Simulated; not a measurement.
Question: The mean radii <r> (bohr) of the occupied orbitals of an atom or ion are listed with their occupations. Calculated with a radial shooting solver on a logarithmic mesh with Libxc functionals: scalar-relativistic Kohn-Sham, r2SCAN, spin-polarised, spherical densities, finite nucleus; meta-GGA in the generalised Kohn-Sham scheme; Fermi nuclear charge, rms radius of each element as measured or else 0.836 A^(1/3) + 0.57 fm.

| orbital | occ. | <r> |
|---|---|---|
| 1s down | 1 | 0.01388 |
| 1s up | 1 | 0.01388 |
| 2s down | 1 | 0.05826 |
| 2s up | 1 | 0.05826 |
| 2p down | 3 | 0.05413 |
| 2p up | 3 | 0.05413 |
| 3s up | 1 | 0.1502 |
| 3s down | 1 | 0.1502 |
| 3p up | 3 | 0.1542 |
| 3p down | 3 | 0.1542 |
| 3d up | 5 | 0.1403 |
| 3d down | 5 | 0.1403 |
| 4s up | 1 | 0.3258 |
| 4s down | 1 | 0.3258 |
| 4p up | 3 | 0.3502 |
| 4p down | 3 | 0.3502 |
| 4d up | 5 | 0.3640 |
| 4d down | 5 | 0.3640 |
| 4f up | 7 | 0.3623 |
| 4f down | 7 | 0.3623 |
| 5s up | 1 | 0.6837 |
| 5s down | 1 | 0.6832 |
| 5p up | 3 | 0.7679 |
| 5p down | 3 | 0.7672 |
| 5d up | 5 | 0.9034 |
| 5d down | 5 | 0.9024 |
| 6s up | 1 | 1.485 |
| 6s down | 1 | 1.490 |
| 6p up | 3 | 1.762 |
| 6p down | 3 | 1.768 |
| 5f up | 1 | 1.379 |

Name the element and its charge. Open shells, if any, are filled with parallel spins first.

Answer: Z = 91, protactinium, charge +4: Pa4+ in [Rn] 5f1. The 1s radius gives Z: for a bare nucleus <r> = (2 gamma + 1)/(2Z) with gamma = sqrt(1 - (Z/c)^2), 0.01371 bohr for Z = 91, and screening makes it slightly larger (0.01388 here). The occupations add up to 87, and the charge is Z minus that.

Timing: the run behind this needed 0.21 s of wall time on one thread (processor not recorded).
